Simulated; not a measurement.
Spin states of [digermane]+, started from a rough parent molecule geometry. Each multiplicity (2, 4) was relaxed separately from this start (or a copy with other small noise):

```xyz
8

Ge    -1.1459     0.1207    -0.0056
Ge     1.1745    -0.1091     0.0170
H     -1.8208    -0.7200    -1.0877
H     -1.6435     1.5290    -0.2449
H     -1.8535    -0.2987     1.2730
H      1.6058    -1.4845     0.5102
H      1.8853     0.8984     0.8915
H      1.7981     0.0643    -1.3535
```

Charge 1. Energies are electronic, without zero-point terms. Only these multiplicities were tried. The multiplicity alone is fixed; the spatial state is the one that the search reached.

Results with PBE0/def2-TZVP (unrestricted):

| state | ΔE (kcal/mol) | <S²> | point group | bonding | Hessian |
|---|---|---|---|---|---|
| doublet | 0.0 | 0.75 | D3d | same bonds | minimum |
| quartet | 84.5 | 3.75 | Cs | separated Ge2H5 + H (closest contact Ge···H 3.4 Å, total charge +1) | minimum of the loosely bound pieces |

- doublet: Distances (Å): Ge1–Ge2 2.799, Ge1–H3 1.524, Ge1–H4 1.524, Ge1–H5 1.524, Ge2–H6 1.524, Ge2–H7 1.524, Ge2–H8 1.524; angles (°): Ge2–Ge1–H3 97.3, Ge2–Ge1–H4 97.3, Ge2–Ge1–H5 97.3, H3–Ge1–H4 118.4, H3–Ge1–H5 118.4, H4–Ge1–H5 118.4, Ge1–Ge2–H6 97.3, Ge1–Ge2–H7 97.3 (the first ones only).
- quartet: Bonds (Å): Ge1–Ge2 2.805, Ge1–H3 1.546, Ge1–H5 1.546, Ge2–H6 1.523, Ge2–H7 1.525, Ge2–H8 1.525; angles (°): Ge2–Ge1–H3 90.7, Ge2–Ge1–H5 90.7, H3–Ge1–H5 121.7, Ge1–Ge2–H6 100.4, Ge1–Ge2–H7 96.3, Ge1–Ge2–H8 96.3, H6–Ge2–H7 118.2, H6–Ge2–H8 118.2 (the first ones only); closest contact between the pieces: Ge1···H4 3.37.

quartet: Which piece holds the charge and spin is not read from the run.
quartet: Distances between the pieces and their soft modes are only loosely converged.
